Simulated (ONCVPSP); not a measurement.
LDA (Perdew-Zunger) ONCV dataset for lithium, scalar-relativistic all-electron reference.

ONCVPSP 4.0.1 input, shortened (lines: element, Z, core and valence counts, functional; n l f; lmax; l rc ep ncon nbas qcut; lloc lpopt rc5 dvloc0; l nproj debl; icmod fcfact rcfact), LDA (Perdew-Zunger), scalar-relativistic:

```
  Li 3.00    1    1        3      upf
    1    0    2.00
    2    0    0.50
    2
    0    3.05    0.00    3    8    2.50
    1    2.90    0.06    4    8    2.40
    2    2.60    0.02    4    7    3.30
    2    5    2.60    0.00
    0    2    2.60
    1    2    0.50
    2    0    2.30
    3    1.75    1.40
```

In the p channel the program set the typed energies aside and used 0.050, 0.550 Ha.

All-electron outer shells of the reference configuration (LDA (Perdew-Zunger), scalar-relativistic, ld1.x):

```
shell  level (eV)  outermost node (bohr)  outermost maximum (bohr)
   1s      -54.98                      –                      0.36
   2s       -5.32                   0.83                      2.90
```

Question: Does the generator finish with these settings?

Answer: Yes, a potential is produced and its reference levels are reproduced.

Question: Estimate the cutoffs (Ha) at which the residual kinetic energy of the hardest occupied pseudo-wave falls to 1 and 0.1 mHa per electron.

Answer: 1.7 Ha and 2.6 Ha. The cutoffs count occupied waves only; projector 2 of the s channel, the hardest unoccupied one, needs 27 Ha at the loose tolerance.

Question: What does a ghost test show?

Answer: No bound ghost flagged; no localised positive-energy state flagged.

Question: Tests: 2s1; 2s0 2p1. Which has the largest error in its energy relative to the reference configuration, and how large is it?

Answer: 2s0 2p1, with +3.0 meV (all-electron minus pseudo) on -0.29 eV.

The ONCVPSP run behind this took 2 s on one thread (processor not recorded).
